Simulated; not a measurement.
Input (PBE/def2-TZVPD):

Input:
```yaml
crystal:
  periodic: [false, false, false]
  atoms:
    - {symbol: Zr, position_ang: [0.03092102, 0.00708016, 0.03178002]}
    - {symbol: H, position_ang: [-0.35990742, -1.72709983, -0.53389875]}
    - {symbol: H, position_ang: [-0.87693353, 1.44389343, -0.73730210]}
basis:
  gaussian:
    orbitals: def2-TZVPD
hamiltonian:
  xc: {name: PBE}
total_charge: -1
magnetization: {spin_polarized: true, initial_magnetization: 1}
```

Output:

```
Functional definition: PBE
integrals: 0.01 GiB planned
423 factors; their error is unknown
mean field: 0.14 GiB planned
mean field evaluation 1: about -1308.6299 eV, gradient 1.1e1 eV
mean field evaluation 2: about -1307.0579 eV, gradient 1.9e1 eV
mean field evaluation 4: about -1309.6999 eV, gradient 3.9e0 eV
mean field evaluation 8: about -1309.8406 eV, gradient 1.4e-1 eV
mean field evaluation 16: about -1309.8359 eV, gradient 5.8e-4 eV
mean field evaluation 32: about -1309.8603 eV, gradient 6.3e-2 eV
mean field evaluation 64: about -1309.8412 eV, gradient 7.1e-1 eV
mean field evaluation 96: about -1309.7959 eV, gradient 1.1e-3 eV
mean field evaluation 128: about -1309.8359 eV, gradient 9.4e-4 eV
mean field evaluation 160: about -1309.7378 eV, gradient 1.6e0 eV
mean field evaluation 192: about -1309.8327 eV, gradient 1.4e0 eV
mean field evaluation 224: about -1309.2599 eV, gradient 1.3e0 eV
mean field evaluation 256: about -1309.8594 eV, gradient 3.3e-1 eV
mean field -1309.86838194 eV, -48.1367751755 hartree, gradient 2.5e-6 eV, S^2 1.093132; 17 other end points of the search recorded, 0 dependent functions left out
reference -1309.86842129 eV, -48.1367766218 hartree; 8, 7 occupied and 50, 51 virtual orbitals, 423 factors
Total energy: -1309.86842129 eV, -48.1367766218 hartree
```

This state (charge -1, doublet) is run at the relaxed geometry of the species with charge 0 and multiplicity 3.

The determinant is spin-contaminated: <S^2> is 1.09 against 0.75 for a pure state.
